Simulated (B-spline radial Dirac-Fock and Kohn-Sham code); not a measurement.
## Ionisation of each subshell: Th⁵⁰⁺

System: the Th⁵⁰⁺ ion, [Kr] 4d4; nuclear rms radius 5.7848 fm (A = 232).

Level of theory: Dirac-Fock (average of configuration) total-energy differences with a finite nucleus, the Breit interaction including its frequency dependence, and self-energy and vacuum-polarisation corrections; a radial finite-basis atomic code. Correlation and solid-state effects are left out. Energies are counted from the vacuum level.

All terms are in eV, carry their sign (relaxation lowers the binding energy) and add up to the binding energy; ⟨r⟩ is the mean radius of the orbital in the initial state.

```
subshell  −ε (Koopmans)  relaxation    Gaunt  retardation      QED  binding energy  ⟨r⟩ (bohr)
       K       112982.6      -67.88  -495.05        48.06  -236.85        112230.9       0.014
      L1        23182.0      -28.09   -60.86         4.82   -38.66         23059.2       0.058
      L2        22404.8      -33.42  -101.13         9.82    -2.63         22277.5       0.047
      L3        18964.9      -28.12   -65.40        15.17    -4.92         18881.7       0.057
      M1         7713.6       -7.45   -13.12         1.10    -9.33          7684.8       0.150
      M2         7368.3       -8.46   -21.28         1.80    -0.92          7339.4       0.141
      M3         6550.3       -6.88   -13.63         3.28    -1.37          6531.7       0.158
      M4         6011.4       -9.09    -9.78         0.94     0.64          5994.1       0.137
      M5         5844.1       -8.45    -7.07         1.03     0.22          5829.8       0.142
      N1         3523.9       -1.16    -4.25         0.44    -2.97          3516.0       0.306
      N2         3361.9       -1.29    -6.66         0.63    -0.28          3354.3       0.301
      N3         3099.4       -1.04    -4.29         1.13    -0.44          3094.7       0.327
    N4,5         2835.4       -1.14    -2.41         0.42     0.11          2832.4       0.321
```

For the deepest level, K (1s), the Breit terms make up -0.398 % of the binding energy, QED -0.211 % and orbital relaxation -0.060 %.

Spin-orbit splittings: 2p 3395.8 eV, 3p 807.8 eV, 3d 164.2 eV, 4p 259.6 eV.

Going to the tabulated ground configuration of the next ion removes an electron from N4,5 (4d), computed at 2832.4 eV. NIST lists 2864 ± 4 eV as the ionisation energy of this species (theoretical), +31.61 eV from the computed value. Where a p, d or f shell is open in either ion the computed value averages over both j values and all terms, while the table refers to the lowest levels; that difference holds spin-orbit splitting (largest in heavy or highly charged ions), term energies where several electrons share open shells, and correlation, and it can reach 10 % or more.
